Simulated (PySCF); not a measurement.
Fill in the blanks.

W(N2)(CO)5, C5N2O5W (singlet state).
SMILES: `N#[N]->[W](<-[C-]#[O+])(<-[C-]#[O+])(<-[C-]#[O+])(<-[C-]#[O+])<-[C-]#[O+]`

| property | level | value |
| --- | --- | --- |
| point group | PBE0-D3(BJ)/def2-SVP | C4v |
| rotational constants A, B, C | PBE0-D3(BJ)/def2-SVP | 0.592, 0.590, 0.584 GHz |
| dipole moment | CAM-B3LYP/def2-SVPD | ? |
| HOMO energy | CAM-B3LYP/def2-SVPD | -7.99 eV |
| LUMO energy | CAM-B3LYP/def2-SVPD | -1.27 eV |
| lowest singlet excitation | TDDFT CAM-B3LYP/def2-SVPD | ? |
| lowest triplet excitation (Tamm–Dancoff) | TDA CAM-B3LYP/def2-SVPD | 3.04 eV |
| static isotropic polarisability | CAM-B3LYP/def2-SVPD | ? |
| vertical ionisation energy | ΔSCF CAM-B3LYP/def2-SVPD | ? |
| vertical electron affinity | ΔSCF CAM-B3LYP/def2-SVPD | ? |
| 13C chemical shifts (computed TMS as zero) by class | GIAO KT2/pcSseg-1 (def2-TZVP on W) | ? |

Electronic properties: PySCF, gas phase, density fitting. Geometry: PBE0-D3(BJ)/def2-SVP; no solvent, vibrations or thermal averaging. Atoms past krypton carry effective core potentials; spin–orbit coupling is left out. Atoms bound to W lack the heavy atom's spin–orbit term in their shielding, so their NMR values are less reliable.

(1) Give the vertical electron affinity.

(2) What are the 13C chemical shifts (computed TMS as zero) by class?

(3) Give the static isotropic polarisability.

(4) What is the lowest singlet excitation?

(5) Give the vertical ionisation energy.

(6) Give the dipole moment.

## Answers

(1) 0.67 eV.

(2) 192.5 (1 C), 187.9 (4 C) ppm.

(3) 149.1 au.

(4) 3.33 eV (372 nm, f = 0.000).

(5) 8.39 eV.

(6) 1.71 D.

The 10 singlets span 3.33 to 4.14 eV, and their oscillator strengths add up to 0.08. No computed singlet falls in the visible range (750 to 380 nm, 1.65 to 3.26 eV); S1 lies 0.07 eV above its blue end. Point group C4v permits a dipole; with 1.71 D the species has a pure rotational spectrum.

Wall time of the runs with 13 atoms in the input: KT2/pcSseg-1 W:def2-TZVP NMR shielding, 61 s; PBE0-D3(BJ)/def2-SVP geometry optimisation, 3.1 min; TDDFT CAM-B3LYP/def2-SVPD, 6.6 min. They ran on one thread of Arm Neoverse V2. The times give a sense of scale, and aren't a controlled comparison. The hosts were shared with other jobs.
